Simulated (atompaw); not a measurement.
Pseudopotential generation for nitrogen (N): PAW (atompaw), LDA (PW92), non-relativistic.

Input for atompaw 4.2.0.5:

```
N 7
LDA-PW loggrid 1500 logderivrange -4 5 226
2 2 0 0 0 0
2 1 2
0 0 0
c
v
v
2
2.40 2.35 2.05 2.05
y
-1.6
n
y
-1.1
n
y
-0.2
y
0.45
n
custom polynom vanderbiltortho sinc
bessel
2.40
2.40
2.40
2.40
2.40
2.40
PWSCFOUT
UPFDX 0.0125d0 UPFXMIN -7.d0 UPFZMESH 7.d0
END
```

Command:

```bash
atompaw < N.input > N.log
```

Resulting log (summary file):

```
Completed calculations for N (AE)

 Exchange-correlation type: LDA, Perdew-Wang correlation

 Radial integration grid is logarithmic
 r0 =   1.0695298E-03 h =   7.4867086E-03   n =      1500 rmax =   8.0000000E+01

 Non-relativistic calculation

 AEatom converged in  20 iterations
   nz     =   7.00
   delta  =       4.497051904477E-17

 All Electron Orbital energies:
  n  l      occupancy      energy
  1  0      2.0000000E+00 -2.9268850E+01
  2  0      2.0000000E+00 -2.3683355E+00
  2  1      2.0000000E+00 -1.5304326E+00

 Total energy
   Total                    :     -107.03671684841549

 ---
 Completed calculations for N (SC)

 Exchange-correlation type: LDA, Perdew-Wang correlation

 Radial integration grid is logarithmic
 r0 =   1.0695298E-03 h =   7.4867086E-03   n =      1500 rmax =   8.0000000E+01

 Non-relativistic calculation

 SCatom converged in   1 iterations
   nz     =   7.00
   delta  =       1.404129686005E-17

 Valence Electron Orbital energies:
  n  l      occupancy      energy
   2  0      2.0000000E+00 -2.3683355E+00
   2  1      2.0000000E+00 -1.5304326E+00

 Total energy
   Total                    :     -107.03671684962005
   Valence                  :      -25.74764997610372

 PAW parameters:
       lmax =            2
         rc =    2.4056397852829710
        irc =         1032
   rc_shape =    2.3521873130427129
    rc_vloc =    2.0555003841925008
    rc_core =    2.0555003841925008
   Vloc: truncated form - Vps(r)=A.sin(qr)/r for r<rc
   Projector type: polynomial pseudization + Vanderbilt ortho.
   Sinc^2 compensation charge shape zeroed at   2.3522E+00

 Number of basis functions     6
 No.   n  nodes  l      Energy         Cp coeff         Occ
  1    2    1    0   -0.2368336E+01  0.7211165E+02  0.2000000E+01
  2  999    2    0   -0.1600000E+01  0.2863068E+02  0.0000000E+00
  3    2    0    1   -0.1530433E+01  0.3711552E+03  0.2000000E+01
  4  999    1    1   -0.1100000E+01  0.1923222E+02  0.0000000E+00
  5  999    0    2   -0.2000000E+00  0.3288938E+04  0.0000000E+00
  6  999    1    2    0.4500000E+00  0.1655413E+04  0.0000000E+00

 Eigenvalues of overlap operator (in the basis of projectors):
    1        3.03706010E-01
    2        6.19477305E-01
    3        1.28946686E+00
    4        2.23295624E+01
    5        1.82046232E+02
    6        2.30114207E+03

 Orbital leakage outside PAW augmentation regions
   orb  is_core?  %out_of_sphere
   1 0    T           0.00
   2 0    F           3.70
   2 1    F           6.25

 Summary of PAW energies
   Total valence energy     :    -25.74764991533029
   Smooth energy            :      4.15940202218736
   One center               :    -29.90705193751765
   Smooth kinetic           :      3.80084198909005
   Vloc energy              :      0.86597072509178
   Smooth exch-corr         :     -1.78172402563355
   One-center xc            :     -9.72470854209736
```

The run took about 0.53 s on one core of a shared server CPU.
